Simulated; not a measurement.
Computed with an electronic-structure code on PBE0-D4/def2-TZVP structures; ΔE is electronic, products minus reactants. CCSD(T)/CBS adds triple-zeta CCSD(T) − MP2 to the extrapolated MP2 energy (def2 sets, frozen cores). DFT in def2-TZVPP. Each species was taken in one conformer, which may not be the lowest.

`CO[SiH2]CO` + `F[SiH2]SS` → `CO[SiH2]S[SiH2]F` + `OCS`  (formal exchange of groups at the Si–C bond)

```csv
level,ΔE (kcal/mol),difference from CCSD(T)/CBS
LDA (SPW92),-20.1,1.9
PBE0-D4,-21.5,0.5
r2SCANh-D4,-22.1,-0.1
BLYP,-18.8,3.2
SCS-MP2/def2-TZVPP,-22.8,-0.8
CCSD/def2-TZVPP,-22.5,-0.5
MP2/def2-QZVPP,-23.3,-1.3
SCS-MP2/def2-QZVPP,-22.7,-0.7
HF/CBS(def2),-23.8,-1.8
CCSD/CBS(def2),-22.1,-0.1
CCSD(T)/CBS,-22.0,0
```

Largest T1 diagnostic among the species: 0.012.

At CCSD(T), def2-SVP lies −3.6 kcal/mol from the extrapolated value and def2-TZVPP −0.4 kcal/mol. The D4 term adds −0.8 kcal/mol with B3LYP and −0.5 kcal/mol with PBE0; it sums over pairs of atoms, weighted by their polarisabilities, and B3LYP, whose exchange is more repulsive, gets the larger term.

CCSD(T)/CBS has its own doubt, a few kJ/mol and more with outer-core shells, so smaller differences from it don't rank the levels.

B3LYP here is the variant with VWN-RPA as its local correlation; programs differ in this.

Wall-clock times of runs on species here: PBE0-D4/def2-TZVP vibrational analysis (4 runs), 35 s to 2.6 min each. They ran on 2 to 4 threads of various AMD EPYC, Arm Neoverse and Intel Xeon processors, plus one NVIDIA H100 GPU for one of the runs. Shared hosts and GPUs; development build.
